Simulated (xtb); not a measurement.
Someone meant to run GFN2-xTB with ALPB(water) (xtb) on CH$_{9}$AlO$_{2}$Si$_{2}$, triplet, at the geometry of the source list (GFN-xTB shapes and energies of metal compounds can be far from the true ones) (a higher spin typed on purpose: for a closed-shell molecule this is an excited state).

The xtb input:
```
$ xtb mol.xyz --gfn 2 --uhf 2 --alpb water --json

# file mol.xyz
15

Al     0.23320000     0.34140000     0.33050000
C      1.06240000     1.71050000     1.50460000
H      1.71880000     1.27540000     2.25640000
H      0.28880000     2.28290000     2.01720000
H      1.64360000     2.42470000     0.92000000
O     -0.89230000     0.82120000    -0.81940000
Si    -1.96860000     1.22190000    -1.97150000
H     -3.29470000     0.88970000    -1.44550000
H     -1.65000000     0.45990000    -3.18450000
H     -1.81570000     2.66310000    -2.18920000
O      0.60780000    -1.29360000     0.44710000
Si     0.94690000    -2.88110000     0.51610000
H     -0.28510000    -3.57150000     0.90400000
H      1.99350000    -3.05390000     1.52560000
H      1.41140000    -3.29080000    -0.81140000

# file .CHRG
1
```

The log (banner, timings and long lists left out):

```
   ID    Z sym.   atoms
    1   13 Al     1
    2    6 C      2
    3    1 H      3-5, 8-10, 13-15
    4    8 O      6, 11
    5   14 Si     7, 12

           -------------------------------------------------
          |                Calculation Setup                |
           -------------------------------------------------

           -------------------------------------------------
          |                 G F N 2 - x T B                 |
           -------------------------------------------------

      * Solvation model:               ALPB
        Solvent                        water
        Parameter file                 internal GFN2-xTB/ALPB
        Dielectric constant                8.0200E+01
        Reference state                gsolv [1 M gas/solution]
        Free energy shift                  1.0808E-03 Eh       6.7819E-01 kcal/mol
        Temperature                        2.9815E+02 K
        Density                            1.0000E+00 kg/L
        Solvent mass                       1.8000E+01 g/mol
        Interaction kernel             P16
        Born radius scaling (c1)           1.4744E+00
        Born radii integrator          GBOBC
        Born offset                        0.0000E+00 a0       0.0000E+00 AA
        H-bond correction              true
        Ion screening                  false
        Surface tension                    1.0000E-05 Eh       1.5569E+01 dyn/cm
        Grid points                               230 per atom

          ...................................................
          :                      SETUP                      :
          :.................................................:
          :  # basis functions                  51          :
          :  # atomic orbitals                  48          :
          :  # shells                           24          :
          :  # electrons                        35          :
          :  max. iterations                   250          :
          :  Hamiltonian                  GFN2-xTB          :
          :  restarted?                      false          :
          :  GBSA solvation                   true          :
          :  PC potential                    false          :
          :  electronic temp.          300.0000000     K    :
          :  accuracy                    1.0000000          :
          :  -> integral cutoff          0.2500000E+02      :
          :  -> integral neglect         0.1000000E-07      :
[...]
         :: total energy             -19.203994583308 Eh    ::
[...]
    15   1 H        0.918     0.002     3.022     2.719

 Mol. C6AA /au·bohr⁶  :       3230.281502
 Mol. C8AA /au·bohr⁸  :     140355.174125
 Mol. α(0) /au        :         99.595814

Wiberg/Mayer (AO) data.
largest (>0.10) Wiberg bond orders for each atom

 ---------------------------------------------------------------------------
     #   Z sym  total        # sym  WBO       # sym  WBO       # sym  WBO
 ---------------------------------------------------------------------------
     1  13 Al   3.653 --    11 O    1.190     6 O    1.189     2 C    0.932
     2   6 C    3.764 --     1 Al   0.932     3 H    0.913     5 H    0.908
                             4 H    0.908
     3   1 H    0.971 --     2 C    0.913
     4   1 H    0.973 --     2 C    0.908
     5   1 H    0.973 --     2 C    0.908
     6   8 O    2.392 --     1 Al   1.189     7 Si   1.061
     7  14 Si   3.573 --     6 O    1.061     8 H    0.824     9 H    0.806
                            10 H    0.789
     8   1 H    0.907 --     7 Si   0.824
     9   1 H    0.886 --     7 Si   0.806
    10   1 H    0.865 --     7 Si   0.789
    11   8 O    2.399 --     1 Al   1.190    12 Si   1.065
    12  14 Si   3.580 --    11 O    1.065    15 H    0.815    13 H    0.814
                            14 H    0.789
    13   1 H    0.896 --    12 Si   0.814
    14   1 H    0.871 --    12 Si   0.789
    15   1 H    0.897 --    12 Si   0.815
 ---------------------------------------------------------------------------

Topologies differ in total number of bonds
Writing topology from bond orders to xtbtopo.mol

molecular dipole:
                 x           y           z       tot (Debye)
 q only:       -0.054      -0.187      -0.202
   full:        0.025      -0.060      -0.096       0.295
molecular quadrupole (traceless):
                xx          xy          yy          xz          yz          zz
 q only:       -6.094      -9.506      10.629      14.178      -5.147      -4.535
  q+dip:       -5.807      -7.310       9.538      12.871      -3.299      -3.731
   full:       -4.978      -8.154       8.616      11.404      -4.765      -3.638

           -------------------------------------------------
          | TOTAL ENERGY              -19.203994583308 Eh   |
          | GRADIENT NORM               0.015838107947 Eh/α |
          | HOMO-LUMO GAP               4.480757348404 eV   |
           -------------------------------------------------

normal termination of xtb
```

### Question
Find the mistake and give the fix.

### Answer
A .CHRG file left from another job sets the charge, as no --chrg was typed. The run ends without an error, but with the wrong result: -19.20399 Eh against -19.45630 Eh for the correct input (158.3 kcal/mol). Signs: gap 4.48 eV in place of 1.70 eV; gradient norm 0.016 Eh/bohr in place of 0.072 Eh/bohr. Mend: delete the file or type --chrg.
```diff
-$ xtb mol.xyz --gfn 2 --uhf 2 --alpb water --json
+$ xtb mol.xyz --gfn 2 --chrg 0 --uhf 2 --alpb water --json
-# file .CHRG
-1
-
```
